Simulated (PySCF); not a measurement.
Substituent chemical shifts

Parent skeleton `[CH:1]#[C:2][SiH2:3][CH2:4][SiH2:5][F:6]`; one hydrogen on atom 5 is replaced by X. Hydrogens on one atom are averaged.

[PySCF 2.14: geometry from GFN2-xTB; shielding tensors at PBE0/pcSseg-1 (GIAO); a single conformation; non-relativistic; averaged over atoms made equivalent by symmetry, fast rotation or ring inversion; in vacuum]

References, each an isolated molecule treated in the same way: TMS for ¹³C (σref 186.93), ²⁹Si (σref 349.16), ¹H (σref 31.72); ¹⁹F (σref 170.95) vs CFCl3.

Parent (X = H): C1 105.5, C2 86.3, Si3 -70.1, C4 -1.5, Si5 6.7, F6 -226.5, H(C1) 1.97, H(Si3) 4.70, H(C4) 0.04 ppm. Effects are Δδ = δ(X) − δ(H), positive for deshielding.

Known members:
```tsv
X	C1	C2	Si3	C4	Si5	F6	H(C1)	H(Si3)	H(C4)
CH2SiH3	+0.5	+3.2	-1.5	+2.4	+17.5	+25.6	+0.02	-0.05	+0.04
```

Four more derivatives gave (Δδ, ppm):
```csv
compound,C1,C2,Si3,C4,Si5,F6,H(C1),H(Si3),H(C4)
1,+1.2,-0.5,-0.8,+1.7,-7.8,+73.0,+0.05,-0.04,+0.25
2,+1.3,+0.0,-2.5,-1.3,+6.9,+25.2,+0.04,-0.03,+0.54
3,+0.7,-0.3,-0.5,+6.4,+9.5,+65.7,+0.02,-0.04,+0.30
4,+1.0,-0.8,-0.2,-0.1,-12.0,+44.5,+0.04,-0.14,-0.14
```

**Question.** Their substituents are CHF2, Cl, F, NHCH3. Which is which?

**Answer.** 1: X = F (C#C[SiH2]C[SiH](F)F); 2: X = CHF2 (C#C[SiH2]C[Si@@H](F)C(F)F); 3: X = Cl (C#C[SiH2]C[Si@@H](F)Cl); 4: X = NHCH3 (C#C[SiH2]C[Si@@H](F)NC).

Unscaled 19F shifts against computed CFCl3 carry errors that often reach 10 to 50 ppm.

Cost: 6 timed runs behind this (PBE0/pcSseg-1 NMR shielding; inputs of 13 to 19 atoms) took 36 s to 2 min of wall time each (median 87 s), on one thread of Arm Neoverse N1 or Intel Xeon at 2.5 GHz. The hosts were shared with other jobs.
